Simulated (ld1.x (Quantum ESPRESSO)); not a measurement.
# Building the ultrasoft potential for zirconium (Zr) (PBE, fully relativistic).

ld1.x (Quantum ESPRESSO) 7.5 was run on this input:

```
&input
   title='Zr', zed=40., rel=2, dft='PBE', iswitch=3,
   config='[Kr] 4d2 5s1 5p0', rel_dist='average',
   nld=5, rlderiv=2.35, eminld=-6.0, emaxld=5.0, deld=0.02
 /
 &inputp
   pseudotype=3, tm=.true., lloc=-1, rcloc=1.70,
   nlcc=.true.,
   which_augfun='PSQ', rmatch_augfun_nc=.true.,
   file_pseudopw='Zr.UPF', file_wfcaegen='ae.wfc', file_wfcncgen='nc.wfc', file_beta='beta', file_chi='chi', file_wfcusgen='us.wfc'
 /
6
4S  1  0   2.00   0.00  2.05  2.15  0.0
5S  2  0   1.00   0.00  2.05  2.15  0.0
4P  2  1   6.00   0.00  1.80  2.05  0.0
5P  3  1   0.00   0.00  1.80  2.05  0.0
4D  3  2   2.00   0.00  1.55  1.85  0.0
4D  3  2   0.00   2.40  1.55  1.85  0.0
 &test
   configts(1)='4s2 4p6 4d2 5s1 5p0'
 /
```

Command:

```bash
ld1.x < Zr.in > Zr.out
```

Output (shortened: banner, matrices, multipoles, cross overlaps and the repeated all-electron block are left out):

```
Program LD1 v.7.5
     --------------------------- All-electron run ----------------------------

     Zr
     dirac relativistic calculation

     atomic number is 40.00
     dft =PBE   lsd =0 sic =0 latt =0  beta=0.20 tr2=1.0E-14
     Exchange-correlation= PBE
                           (   1   4   3   4   0   0   0)
     mesh =1225 r(mesh) = 100.59681 a.u. xmin = -7.00 dx = 0.01250
     1 Ry =  13.60569312 eV, c = 137.03599908

     n l j   nl                  e(Ry)          e(Ha)          e(eV)
     Spin orbit split results
     1 0 0.5 1S 1( 2.00)     -1310.0403      -655.0201    -17824.0061
     2 0 0.5 2S 1( 2.00)      -181.9077       -90.9538     -2474.9800
     2 1 0.5 2P 1( 2.00)      -166.5555       -83.2777     -2266.1028
     2 1 1.5 2P 1( 4.00)      -160.2449       -80.1225     -2180.2436
     3 0 0.5 3S 1( 2.00)       -30.2247       -15.1123      -411.2275
     3 1 0.5 3P 1( 2.00)       -24.5100       -12.2550      -333.4756
     3 1 1.5 3P 1( 4.00)       -23.5054       -11.7527      -319.8072
     4 0 0.5 4S 1( 2.00)        -4.4947        -2.2474       -61.1536
     4 1 0.5 4P 1( 2.00)        -2.9647        -1.4823       -40.3364
     4 1 1.5 4P 1( 4.00)        -2.8343        -1.4172       -38.5633
     3 2 1.5 3D 1( 4.00)       -13.4332        -6.7166      -182.7676
     3 2 2.5 3D 1( 6.00)       -13.2497        -6.6248      -180.2709
     4 2 1.5 4D 1( 0.80)        -0.7399        -0.3699       -10.0667
     4 2 2.5 4D 1( 1.20)        -0.7295        -0.3648        -9.9255
     5 0 0.5 5S 1( 1.00)        -0.7308        -0.3654        -9.9430
     5 1 0.5 5P 1( 0.00)        -0.4681        -0.2341        -6.3692
     5 1 1.5 5P 1( 0.00)        -0.4565        -0.2282        -6.2105
     Averaged results
     1 0     1S 1( 2.00)     -1310.0403      -655.0201    -17824.0061
     2 0     2S 1( 2.00)      -181.9077       -90.9538     -2474.9800
     2 1     2P 1( 6.00)      -162.3485       -81.1742     -2208.8633
     3 0     3S 1( 2.00)       -30.2247       -15.1123      -411.2275
     3 1     3P 1( 6.00)       -23.8403       -11.9201      -324.3633
     4 0     4S 1( 2.00)        -4.4947        -2.2474       -61.1536
     4 1     4P 1( 6.00)        -2.8778        -1.4389       -39.1543
     3 2     3D 1(10.00)       -13.3231        -6.6615      -181.2696
     4 2     4D 1( 2.00)        -0.7337        -0.3668        -9.9820
     5 0     5S 1( 1.00)        -0.7308        -0.3654        -9.9430
     5 1     5P 1( 0.00)        -0.4604        -0.2302        -6.2634

     final scf error:  7.8E-15 reached in  23 iterations

     Etot =   -7197.392637 Ry,   -3598.696318 Ha,  -97925.515499 eV

     Ekin =    7438.030771 Ry,    3719.015386 Ha,  101199.564116 eV
     Encl =  -17350.790849 Ry,   -8675.395424 Ha, -236069.535729 eV
     Eh   =    2943.221706 Ry,    1471.610853 Ha,   40044.571328 eV
     Exc  =    -227.854266 Ry,    -113.927133 Ha,   -3100.115214 eV

     normalization and overlap integrals

     s(1S/1S) =  1.000000  <r> =   0.0371  <r2> =    0.0019  r(max) =   0.0241
     s(2S/2S) =  1.000000  <r> =   0.1623  <r2> =    0.0311  r(max) =   0.1368
     s(2P/2P) =  1.000000  <r> =   0.1387  <r2> =    0.0236  r(max) =   0.1066
     s(2P/2P) =  1.000000  <r> =   0.1430  <r2> =    0.0250  r(max) =   0.1107
     s(3S/3S) =  1.000000  <r> =   0.4583  <r2> =    0.2409  r(max) =   0.4060
     s(3P/3P) =  1.000000  <r> =   0.4549  <r2> =    0.2414  r(max) =   0.3960
     s(3P/3P) =  1.000000  <r> =   0.4654  <r2> =    0.2525  r(max) =   0.4060
     s(4S/4S) =  1.000000  <r> =   1.2132  <r2> =    1.6697  r(max) =   1.0764
     s(4P/4P) =  1.000000  <r> =   1.3471  <r2> =    2.0823  r(max) =   1.1602
     s(4P/4P) =  1.000000  <r> =   1.3779  <r2> =    2.1790  r(max) =   1.1896
     s(3D/3D) =  1.000000  <r> =   0.4505  <r2> =    0.2456  r(max) =   0.3451
     s(3D/3D) =  1.000000  <r> =   0.4540  <r2> =    0.2493  r(max) =   0.3495
     s(4D/4D) =  1.000000  <r> =   2.1248  <r2> =    5.4889  r(max) =   1.5662
     s(4D/4D) =  1.000000  <r> =   2.1450  <r2> =    5.5943  r(max) =   1.5859
     s(5S/5S) =  1.000000  <r> =   3.4283  <r2> =   13.2706  r(max) =   3.0000
     s(5P/5P) =  1.000000  <r> =   4.2382  <r2> =   20.3460  r(max) =   3.6642
     s(5P/5P) =  1.000000  <r> =   4.3190  <r2> =   21.1155  r(max) =   3.7570

     ------------------------ End of All-electron run ------------------------

     --------------------- Generating US pseudopotential ---------------------

      Generating local potential from pseudized AE potential:
      Matching radius rcloc =   1.7000

      Local pseudo, rcloc= 1.709 Estimated cut-off energy=     8.32 Ry

      Computing core charge for nlcc:

       r > 0.80 : true rho core
       r < 0.80 : rho core = a sin(br)/r    a=  20.57  b=   3.40

      Integrated core pseudo-charge :   6.15

     Fully relativistic calculation: |psi|^2

     Wfc 4S LC norm =  0.99976524 SC norm =  0.00023449 missing  0.00000027

     Wfc 5S LC norm =  0.99996583 SC norm =  0.00003133 missing  0.00000284

     Wfc 4P LC norm =  0.99980776 SC norm =  0.00019199 missing  0.00000025

     Wfc 4P LC norm =  0.99981506 SC norm =  0.00018390 missing  0.00000105

     Wfc 5P LC norm =  0.99997740 SC norm =  0.00002127 missing  0.00000134

     Wfc 5P LC norm =  0.99997811 SC norm =  0.00001787 missing  0.00000402

     Wfc 4D LC norm =  0.99991520 SC norm =  0.00008471 missing  0.00000009

     Wfc 4D LC norm =  0.99991664 SC norm =  0.00007674 missing  0.00000662
      Wfc-us  4S rcutus= 2.141  Estimated cut-off energy=    12.23 Ry
      Wfc-us  5S rcutus= 2.141  Estimated cut-off energy=    25.09 Ry
      Wfc-us  4P rcutus= 2.036  Estimated cut-off energy=    20.34 Ry
      Wfc-us  4P rcutus= 2.036  Estimated cut-off energy=    20.25 Ry
      Wfc-us  5P rcutus= 2.036  Estimated cut-off energy=    37.35 Ry
      Wfc-us  5P rcutus= 2.036  Estimated cut-off energy=    36.85 Ry
      Wfc-us  4D rcutus= 1.842  Estimated cut-off energy=    33.15 Ry
      Wfc-us  4D rcutus= 1.842  Estimated cut-off energy=    33.12 Ry
      Wfc-us  4D rcutus= 1.842  Estimated cut-off energy=    51.65 Ry
      Wfc-us  4D rcutus= 1.842  Estimated cut-off energy=    51.21 Ry

     Q pseudized with Bessel functions
     Expected ecutrho=     173.0443 due to l1=  2   l2=  2

     ------------------- End of pseudopotential generation -------------------

     Computing logarithmic derivative in   2.35112
     Computing logarithmic derivative in   2.35112
     Computing the partial wave expansion
     R is outside the sphere for l=    0 j= 0.50
     R is outside the sphere for l=    0 j= 0.50
     R is outside the sphere for l=    1 j= 0.50
     R is outside the sphere for l=    1 j= 0.50
     R is outside the sphere for l=    1 j= 1.50
     R is outside the sphere for l=    1 j= 1.50
     R is outside the sphere for l=    2 j= 1.50
     R is outside the sphere for l=    2 j= 1.50
     R is outside the sphere for l=    2 j= 2.50
     R is outside the sphere for l=    2 j= 2.50

     ---------------------- Testing the pseudopotential ----------------------

     Zr
     dirac relativistic calculation

     atomic number is 40.00   valence charge is 12.00
     dft =PBE   lsd =0 sic =0 latt =0  beta=0.20 tr2=1.0E-14
     mesh =1225 r(mesh) = 100.59681 xmin = -7.00 dx = 0.01250

     n l  j  nl             e AE (Ry)       e PS (Ry)    De AE-PS (Ry)
     1 0 0.5 4S   1( 2.00)       -4.49471       -4.49471       -0.00000
     2 1 0.5 4P   1( 2.00)       -2.96467       -2.96467        0.00000
     2 1 1.5 4P   1( 4.00)       -2.83435       -2.83435        0.00000
     3 2 1.5 4D   1( 0.80)       -0.73989       -0.73988       -0.00001
     3 2 2.5 4D   1( 1.20)       -0.72951       -0.72951        0.00000
     2 0 0.5 5S   1( 1.00)       -0.73080       -0.73080       -0.00000
     3 1 0.5 5P   1( 0.00)       -0.46813       -0.46812       -0.00001
     3 1 1.5 5P   1( 0.00)       -0.45647       -0.45646       -0.00000

     eps = 7.2E-17  iter =  4

     Etot =   -7197.392637 Ry,   -3598.696318 Ha,  -97925.515499 eV
     Etotps =  -108.189442 Ry,     -54.094721 Ha,   -1471.992343 eV

     Ekin =      29.625441 Ry,      14.812720 Ha,     403.074656 eV
     Encl =    -188.808495 Ry,     -94.404247 Ha,   -2568.870439 eV
     Ehrt =      69.214326 Ry,      34.607163 Ha,     941.708877 eV
     Ecxc =     -26.640821 Ry,     -13.320411 Ha,    -362.466840 eV
     (Ecc =     -13.128453 Ry,      -6.564227 Ha,    -178.621703 eV)
     Epseu=       8.420108 Ry,       4.210054 Ha,     114.561403 eV

     ---------------------- End of pseudopotential test ----------------------
```

The ghost test of this file was not conclusive. Its overlap operator is not positive definite in a basis up to 400 Ry (lowest eigenvalue p1/2 -0.07, p3/2 -0.03, d3/2 -0.04), so the file is unfit for use: the generalised eigenproblem breaks down once the basis is large enough, and its test numbers describe a broken file.

Generation and configuration tests took about 3.4 s on one core of a shared server CPU.
